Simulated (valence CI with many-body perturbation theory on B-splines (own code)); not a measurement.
**Rn72+: calculated level list**

Level of theory: configuration interaction combined with many-body perturbation theory (CI+MBPT): four valence electrons over a frozen Dirac-Fock core [Ne], radial functions for each j: 11 s, 11 p, 10 d, 8 f, 5 g, 2 h, with the one-electron correlation potential Σ1 (screened to all orders), the two-electron term Σ2, the three-electron term Σ3, Breit, model QED; selected single and double excitations, second order for the rest, scaled by the run's own slope (own B-spline code, finite nucleus).

The last digits are not significant, and no measured levels were compared; by estimate large intervals hold to a few tenths of a per cent, small ones and those within an open d or f shell to about a per cent. Among the levels kept, up to 590 cm⁻¹ of a level comes from second order outside the variational space, and about a tenth of that is noise between levels of different J, which matters for small intervals.

Levels 136 to 164 of 164, with energies above the lowest level, (3s^2 3p1/2^2) J=0. "Leading %" is the weight of the configuration and term that name the level; weights of strongly mixed levels are sums over their largest components and can fall short. In the jj column 3d3/2^4 stands for four electrons in 3d with j = 3/2. Lifetimes count E1, E2, E3, M1 and M2 decay at the calculated energies, and are blank where another channel may lead or the interval is too uncertain; long ones can be off by a factor of two.

```
No.  Configuration  Term  J  E (eV)  Leading %                  Leading jj  Lifetime  Second component
136         3p²3d²    ³P  0  2877.6         27      3p1/2^2 3d5/2^2 (60 %)    408 fs   20 % 3s3p²3d ³P
137        3s3p²3d    ³P  1  2884.2         42     3s 3p3/2^2 3d5/2 (98 %)    159 fs   19 % 3s3p²3d ³S
138        3s3p²3d    ³D  3  2885.0         42     3s 3p3/2^2 3d5/2 (98 %)    203 fs   21 % 3s3p²3d ¹F
139        3s3p²3d    ³D  3  2905.9         75     3s 3p3/2^2 3d5/2 (99 %)    102 fs    6 % 3s3p²3d ³F
140        3s3p²3d    ³P  2  2907.1         32     3s 3p3/2^2 3d5/2 (96 %)    208 fs   30 % 3s3p²3d ³D
141        3s3p²3d    ³F  4  2910.1         61     3s 3p3/2^2 3d5/2 (99 %)   65.3 fs   17 % 3s3p²3d ¹G
142        3s3p²3d    ³D  3  2922.7         51     3s 3p3/2^2 3d5/2 (98 %)   76.4 fs   18 % 3s3p²3d ¹F
143        3s3p²3d    ¹D  2  2923.8         45     3s 3p3/2^2 3d5/2 (98 %)    116 fs   28 % 3s3p²3d ³D
144          3p³3d   ³F°  2  2925.5         40  3p1/2 3p3/2^2 3d3/2 (85 %)   96.0 fs    18 % 3p³3d ³D°
145          3p³3d   ⁵D°  1  2931.5         40  3p1/2 3p3/2^2 3d3/2 (92 %)   78.9 fs    39 % 3p³3d ³D°
146          3p³3d   ⁵D°  0  2938.0         50  3p1/2 3p3/2^2 3d3/2 (92 %)   81.7 fs    22 % 3p³3d ¹S°
147        3s3p²3d    ¹P  1  2939.4         36     3s 3p3/2^2 3d5/2 (97 %)   67.5 fs   29 % 3s3p²3d ³P
148          3p³3d   ³F°  3  2941.5         33  3p1/2 3p3/2^2 3d3/2 (92 %)   77.6 fs    29 % 3p³3d ³G°
149          3p³3d   ³G°  4  2945.0         44  3p1/2 3p3/2^2 3d3/2 (88 %)   89.3 fs    34 % 3p³3d ¹G°
150        3s3p²3d    ¹D  2  2954.3         35     3s 3p3/2^2 3d5/2 (97 %)   60.9 fs   26 % 3s3p²3d ³P
151          3p³3d   ⁵D°  2  2962.2         21  3p1/2 3p3/2^2 3d3/2 (73 %)   67.9 fs    12 % 3p³3d ¹D°
152        3s3p3d²   ⁵D°  1  2965.6         20     3s 3p3/2 3d3/2^2 (55 %)   70.7 fs    18 % 3p³3d ³P°
153          3p³3d   ³F°  2  2970.0         47  3p1/2 3p3/2^2 3d3/2 (73 %)   84.0 fs    13 % 3p³3d ¹D°
154          3p³3d   ³D°  3  2971.0         17  3p1/2 3p3/2^2 3d3/2 (66 %)   75.0 fs    14 % 3p³3d ¹F°
155        3s3p3d²   ⁵D°  0  2986.6         72     3s 3p3/2 3d3/2^2 (92 %)   60.9 fs  20 % 3s3p3d² ³P°
156          3p³3d   ³S°  1  2993.5         15  3p1/2 3p3/2^2 3d3/2 (60 %)   59.7 fs    13 % 3p³3d ³D°
157        3s3p3d²   ⁵F°  3  2994.3         19     3s 3p3/2 3d3/2^2 (79 %)   57.1 fs  15 % 3s3p3d² ⁵G°
158        3s3p3d²   ⁵F°  2  2998.3         21     3s 3p3/2 3d3/2^2 (61 %)   52.9 fs  14 % 3s3p3d² ⁵D°
159        3s3p3d²   ³F°  4  3000.0         26     3s 3p3/2 3d3/2^2 (87 %)   63.8 fs  22 % 3s3p3d² ³G°
160          3p³3d   ³D°  1  3003.5         23  3p1/2 3p3/2^2 3d3/2 (65 %)   46.8 fs  20 % 3s3p3d² ⁵D°
161        3s3p3d²   ³P°  2  3027.2         26     3s 3p3/2 3d3/2^2 (80 %)   51.8 fs  18 % 3s3p3d² ⁵P°
162        3s3p3d²   ³D°  1  3040.7         39     3s 3p3/2 3d3/2^2 (81 %)   38.2 fs  13 % 3s3p3d² ¹P°
163        3s3p3d²   ³F°  2  3043.6         43     3s 3p3/2 3d3/2^2 (87 %)   36.9 fs  14 % 3s3p3d² ¹D°
164        3s3p3d²   ³G°  3  3049.3         41     3s 3p3/2 3d3/2^2 (80 %)   35.6 fs  14 % 3s3p3d² ¹F°
```

A run of the calculation behind this took 90 s (wall time) on one thread of Arm Neoverse V2. The host was shared, so the time is rough.
